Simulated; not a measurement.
Several starts with the same atoms were relaxed. [isotetrasilane]+. Multiplicity 2 throughout.

Start A:

```xyz
14

Si    -2.1726     1.0814     0.0000
Si     0.1195     0.6770     0.0000
Si     2.4116     0.2726     0.0000
Si    -0.2849    -1.6151     0.0000
H     -3.6150     1.3359     0.0000
H     -1.9179     2.5246     0.0000
H     -2.6010    -0.3192     0.0000
H      0.3773     2.1383     0.0000
H      3.8540     0.0181     0.0000
H      2.6662     1.7158     0.0000
H      2.3348    -1.1901     0.0000
H     -0.5394    -3.0575     0.0000
H      1.1157    -2.0435     0.0000
H     -1.7484    -1.5382     0.0000
```
Charge +1, spin multiplicity 2.

Level of theory: B3LYP (VWN5)/def2-TZVP, unrestricted as run.

|  | start | first stationary point | final structure | point group; torsions Si1-Si2-Si3-H9, Si1-Si2-Si4-H12 (°) | ΔE (kcal/mol) |
|---|---|---|---|---|---|
| A | flat 2D drawing taken as the geometry | no bound minimum reached | separated H7Si3 + H3Si (closest contact H···H 11.0 Å, total charge +1) | C1 | 33.2 |
| B | torsions set: Si1-Si2-Si3-H9 = 120 deg, Si1-Si2-Si4-H12 = 90 deg | minimum | same bonds | C1; 80, 67 | 0.0 |
| C | reference geometry (rough parent molecule geometry) | minimum | same bonds | C1; 69, 167 | 0.0 |
| D | torsions set: Si1-Si2-Si3-H9 = 90 deg, Si1-Si2-Si4-H12 = -60 deg | minimum | same bonds | C1; 73, -41 | 0.0 |
| E | torsions set: Si1-Si2-Si3-H9 = 90 deg, Si1-Si2-Si4-H12 = 0 deg | minimum | same bonds | C1; 74, -40 | 0.0 |
| F | torsions set: Si1-Si2-Si3-H9 = 120 deg, Si1-Si2-Si4-H12 = 0 deg | minimum | same bonds | C1; -167, -40 | 0.0 |
| G | torsions set: Si1-Si2-Si3-H9 = 60 deg, Si1-Si2-Si4-H12 = 60 deg | minimum | same bonds | C1; 81, 67 | 0.0 |

ΔE is the electronic energy of the final structure above the lowest one found. Bonds are judged by distance (1.2 times the sum of covalent radii, 1.32 for bridging hydrogen, 1.5 where pieces are held stiffly; atoms across a flat four-ring of two O, N, S or halogen bridges, and doubly bridged s-block atoms, are not joined). These are local relaxations, not a global search.
A: The run left the plane of its flat start without a push: numerical noise or an electronic solution of lower symmetry broke it.
A: Which piece holds the charge and spin is not read from the run.
A: Distances between the pieces and their soft modes are only loosely converged.
